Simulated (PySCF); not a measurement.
# Telling isomers of C9H12N2 apart by NMR

Computational details: shieldings: GIAO PBE0/pcSseg-1, geometry: GFN2-xTB, in PySCF 2.14 (in vacuum, a single conformation, equivalent nuclei averaged, relativity neglected).

Chemical shifts δ = σref − σ; ¹H, ¹³C against TMS, all at this level. Where no couplings were computed, multiplicities follow the n + 1 count of equivalent neighbours, and m marks all less simple cases (inequivalent or close neighbours, rings, F or P nearby). Shifts are as computed. Against solution values, carbons near 30 ppm lie about +3 ppm off and those near 130 ppm about +5 ppm. Of 1211 compounds with measured shifts, 218 miss one by over three times the rms of a fit or turn the order of signals round; such compounds aren't used in these exercises.

(1) Tabulate the signals of `C=CCn1nccc1C1CC1`, `C=Cc1ccnnc1C(C)C`, `CC1=C[C@H](C#N)C(N(C)C)=C1` and their relative energies.

(2) What is the quickest way to tell C=CCn1nccc1C1CC1 from C=Cc1ccnnc1C(C)C?

(3) What is the quickest way to tell C=CCn1nccc1C1CC1 from CC1=C[C@H](C#N)C(N(C)C)=C1?

(4) What is the quickest way to tell C=Cc1ccnnc1C(C)C from CC1=C[C@H](C#N)C(N(C)C)=C1?

## Answers

(1) 
```json
{"SMILES": "C=CCn1nccc1C1CC1", "carbon types": "1×C 4×CH 4×CH2", "δC": "151.1, 142.3, 141.9, 122.6, 103.5, 55.9, 14.8, 11.0", "δH": "7.47 (m, 1H), 6.17 (m, 1H), 5.76 (m, 1H), 5.57 (m, 1H), 5.12 (m, 1H), 5.08 (d, 2H), 1.62 (m, 1H), 1.07 (m, 2H), 0.65 (m, 2H)", "E rel. (kcal/mol)": "8.5"}
{"SMILES": "C=Cc1ccnnc1C(C)C", "carbon types": "2×C 4×CH 1×CH2 2×CH3", "δC": "169.0, 154.3, 143.5, 138.4, 129.6, 127.0, 35.6, 24.6", "δH": "9.44 (d, 1H), 7.36 (m, 1H), 7.30 (d, 1H), 6.11 (m, 1H), 5.92 (m, 1H), 3.17 (sept, 1H), 1.59 (d, 6H)", "E rel. (kcal/mol)": "0.4"}
{"SMILES": "CC1=C[C@H](C#N)C(N(C)C)=C1", "carbon types": "3×C 3×CH 3×CH3", "δC": "161.1, 157.2, 120.0, 114.4, 108.0, 42.1, 39.5, 18.6", "δH": "5.24 (d, 1H), 5.06 (s, 1H), 3.87 (m, 1H), 2.97 (s, 6H), 2.08 (s, 3H)", "E rel. (kcal/mol)": "0.0"}
```

Energies are electronic energies at PBE0/pcSseg-1 on these geometries, without zero-point or thermal terms, each for the one conformer computed, which needn't be the lowest.

(2) Both give the same number of carbon signals, but DEPT or the intensities differ. The first has an allylic sp3 CH2 bonded to N at 55.9 ppm, the second a methyl carbon (CH3) at 24.6 ppm. Their most deshielded carbons lie at 151.1 and 169.0 ppm. In the proton spectra the most deshielded non-exchanging signals are 7.47 (m, 1H) and 9.44 (d, 1H).

(3) Both give the same number of carbon signals, but DEPT or the intensities differ. The first has a terminal =CH2 carbon at 122.6 ppm, the second a methyl carbon bonded to N (CH3) at 42.1 ppm. Their most deshielded carbons lie at 151.1 and 161.1 ppm. In the proton spectra the most deshielded non-exchanging signals are 7.47 (m, 1H) and 5.24 (d, 1H).

(4) Both give the same number of carbon signals, but DEPT or the intensities differ. The first has a terminal =CH2 carbon at 129.6 ppm, the second a β carbon of an enol-ether or enamine type C=C (CH) at 108.0 ppm. Their most deshielded carbons lie at 169.0 and 161.1 ppm. In the proton spectra the most deshielded non-exchanging signals are 9.44 (d, 1H) and 5.24 (d, 1H).

Timing: 3 timed runs behind this (PBE0/pcSseg-1 NMR shielding; inputs of 23 atoms) took 57 s to 3.4 min of wall time each, on one thread of Arm Neoverse V1 (where recorded). Some hosts were shared with other jobs, which can slow a run.
